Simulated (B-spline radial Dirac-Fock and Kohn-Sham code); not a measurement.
M3 emission of Sg⁷⁺

System: the Sg⁷⁺ ion, [Rn] 5f13 (tabulated as the ground configuration, which this calculation does not bear out).

The run's input, task.json:

```json
{"items": [{
  "Z": 106,
  "q": 7,
  "cfg": [[1, 0, 2], [2, 0, 2], [2, 1, 6], [3, 0, 2], [3, 1, 6], [3, 2, 10], [4, 0, 2], [4, 1, 6], [4, 2, 10], [4, 3, 14], [5, 0, 2], [5, 1, 6], [5, 2, 10], [5, 3, 13], [6, 0, 2], [6, 1, 6]],
  "A": 269,
  "rrms": 5.9666,
  "do": ["binding", "quiet", "decay"],
  "holes": ["K", "L1", "L2", "L3", "M1", "M2", "M3", "M4", "M5", "N1", "N2", "N3", "N4", "N5", "N6", "N7"]
}]}
```

Launch: `python xray_run.py task.json out`

Model: a relativistic independent-particle model: LDA orbitals of the hole state, radiative multipoles to third order, Auger rates from the Coulomb interaction with a continuum orbital, Dirac-Fock energies. Program: a radial finite-basis atomic code.

| line | multipole | energy (eV) | width (meV) | share (%) |
| --- | --- | --- | --- | --- |
| M3-M4 | E1 | 724.2 | 0.216 | 0.0659 |
| M3-M5 | E1 | 1065.8 | 6.76 | 2.06 |
| M3-N1 | E1 | 3915.0 | 54.3 | 16.6 |
| M3-N2 | E2 | 4140.7 | 0.214 | 0.0652 |
| M3-N3 | E2 | 4671.6 | 0.189 | 0.0576 |
| M3-N4 | E1 | 5021.2 | 23.5 | 7.18 |
| Mγ | E1 | 5111.8 | 169 | 51.5 |
| M3-N6 | E2 | – | 0.577 | 0.176 |
| M3-N7 | E2 | – | 3.44 | 1.05 |
| M3-O1 | E1 | 5759.4 | 14.9 | 4.55 |
| M3-O2 | E2 | 5857.6 | 0.0535 | 0.0163 |
| M3-O3 | E2 | 6000.2 | 0.0596 | 0.0182 |
| M3-O4 | E1 | 6144.9 | 6.04 | 1.84 |
| M3-O5 | E1 | 6166.1 | 44.8 | 13.7 |
| M3-P1 | E1 | 6272.9 | 3.42 | 1.04 |
| M3-O6 | E2 | 6333.5 | 0.0605 | 0.0185 |
| M3-O7 | E2 | 6337.5 | 0.371 | 0.113 |

The listed lines hold 100.0 % of the radiative rate. A dash stands for an energy that rests on an unreliable hole state. The radiative width is 0.328 eV in the length form and 0.327 eV in the velocity form; the two differ because the transition energies are not eigenvalue differences of the potential that gave the orbitals.
